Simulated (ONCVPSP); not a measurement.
**uranium (U): one change to an ONCV potential, before and after**

uranium (U), optimised norm-conserving Vanderbilt (ONCV), made with ONCVPSP 4.0.1 (LDA (Perdew-Wang 92), scalar-relativistic). Core [Xe] 4f14 5d10, reference 5f3 6s2 6p6 6d1 (charge +2). Waves: 6s: rc 1.95 bohr, ncon 4, nbas 8, qcut 5.3 1/bohr, 2 projectors, debl 3.6 Ha; 6p: rc 2.90 bohr, ncon 4, nbas 7, qcut 3.9 1/bohr, 3 projectors, debl 0.9 Ha; 6d: rc 3.05 bohr, ncon 4, nbas 7, qcut 3 1/bohr, 1 projector; 5f: rc 1.95 bohr, ncon 3, nbas 8, qcut 10 1/bohr, 1 projector. Local part: polynomial inside 1.60 bohr (lpopt 1, dvloc0 6 Ha). Core correction: polynomial model core, fcfact 0.35.

In the p channel the program set the typed energies aside and used -1.341, 0.050, 0.950 Ha.

Change: all radii but the core radius scaled by about 1.14 (s 2.22, p 3.32, d 3.48, f 2.22 bohr); local potential polynomial inside 1.82 bohr (lpopt 1, dvloc0 6 Ha). In the s channel the program set the typed energies aside and used -2.252, 0.050 Ha. In the p channel the program set the typed energies aside and used -1.341, 0.050, 0.950 Ha.

Cutoffs: the cutoffs (Ha) at which the residual kinetic energy of the hardest occupied pseudo-wave falls to 1 and 0.1 mHa per electron; they do not see the model core or the augmentation charge, which bear on the density cutoff. Errors are all-electron minus pseudo energies relative to the spin-unpolarised reference configuration.

**Question.** How do hardness, ghosts and transferability respond?

**Answer.** The potential gets softer (34 Ha and 39 Ha → 31 Ha and 35 Ha); of the 4 tests that both files solve, the error grows in 0 and shrinks in 4 by more than 15 % and 0.3 meV (median size 11.4 → 7.7 meV); neither file shows a bound ghost. A larger radius leaves more room for a smooth pseudo-wave, so fewer plane waves are needed. That the errors move this way runs against the usual rule that smaller radii transfer better.

```csv
quantity,base,changed
"cutoff, loose",34 Ha,31 Ha
"cutoff, tight",39 Ha,35 Ha
loose cutoff by channel,"s 12 Ha, p 4.8 Ha, d 4.8 Ha, f 34 Ha","s 11 Ha, p 5.0 Ha, d 4.3 Ha, f 31 Ha"
bound ghosts,none,none
GHOST(+) flags under 300 eV,s at 173.4 eV,none
"error for 5f3 6s2 6p6 6d1 7s2, meV [ΔE -19.26 eV]",+13,+9.3
"error for 5f3 6s2 6p6 6d1 7s1, meV [ΔE -12.34 eV]",+8.2,+6.1
"error for 5f3 6s2 6p6 6d0, meV [ΔE 18.36 eV]",-9.5,+0.9
"error for 5f4 6s2 6p6 6d1, meV [ΔE -11.02 eV]",-19,-10
"rms error of d²Exc/dni dnj with the model core, mHa",1.42,1.57
```

Timing: of two timed runs behind this, the shorter took 5.2 s of wall time and the longer 5.7 s, on one thread (processor not recorded).
